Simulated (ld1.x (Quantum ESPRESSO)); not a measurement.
Results of a calculation; reference values are marked as such.
## Pseudopotentials across the periodic table

Generated with ld1.x 7.5 (TM, RRKJ, ultrasoft, PAW), atompaw 4.2 or ONCVPSP 4.0.1. The cutoff is in Ry: for ld1.x and atompaw files where the sum of valence levels is converged to 10 mRy in a Bessel basis, for ONCV files where the hardest occupied wave has 1 mHa per electron of residual kinetic energy. The error is the largest all-electron minus pseudo excitation energy over each file’s own test configurations (ionisations up to +4, promotions, holes and added fractions of an electron), all of which were solved. The labels leave out finer settings (local radius, basis sizes, second energies), which also bear on the numbers. Spin-polarised tests are not counted. The rows are a selection from randomly drawn settings: files with unsolved tests, undetermined cutoffs or missed reference levels are left out.

A true bound ghost makes a file unfit for plane-wave use even where its test errors are small: the radial tests pick states by their node count and pass the ghost by.

| element | potential | cutoff (Ry) | largest error (meV) | bound ghosts |
| --- | --- | --- | --- | --- |
| Al | PAW, PBE, scalar-relativistic, rc 2.40/3.05 (sp), local smoothed, core correction yes, reference 3s2 3p1 | 6 | -19 | none |
| P | TM, Wu–Cohen, scalar-relativistic, rc 1.65/1.70/1.90 (spd), local p, core correction yes, reference 3s2 3p3 | 21 | +65 | none |
| Fe | TM semilocal, PW91, scalar-relativistic, rc 2.20/3.75/1.10 (spd), local p, core correction no, reference 3d6 4s2 4p0 | 180 | -181 | none |
| Bi | ultrasoft, PBEsol, scalar-relativistic, rc 1.85/2.95/1.10 (spd), local smoothed, core correction yes, reference 5d10 6s2 6p3 | 90 | -129 | none |
| Po | TM, BLYP, scalar-relativistic, rc 1.65/2.30/1.45 (spd), local d, core correction yes, reference 5d10 6s2 6p2 | 60 | -32 | s, p |
| At | TM, LDA (PZ), scalar-relativistic, rc 1.80/2.10 (sp), local smoothed, core correction no, reference 6s2 6p4 | 30 | +32 | d |

(1) Fill in the row for In: PAW, Wu–Cohen, scalar-relativistic, rc 1.20/1.45/1.45 (spd), local smoothed, core correction yes, reference 4s2 4p6 4d10 5s2 5p0.

(2) Fill in the row for Ac: TM, PBE, scalar-relativistic, rc 3.50/2.15/3.50/2.95 (spdf), local s, core correction no, reference 6p6 6d1.5 7s1.5 7p0.

(3) Fill in the row for Li: TM, PBE, non-relativistic, rc 2.95/4.20/4.30 (spd), local s, core correction no, reference 2s1 2p0.

## Answers

(1) cutoff 70 Ry, largest error -15 meV, bound ghosts: none.

(2) cutoff 35 Ry, largest error -266 meV, bound ghosts: none.

(3) cutoff 6 Ry, largest error +4.9 meV, bound ghosts: none.

Run times: 9 timed runs behind this took 0.57 to 5.3 s of wall time each (median 2.3 s), on one thread (processor not recorded).
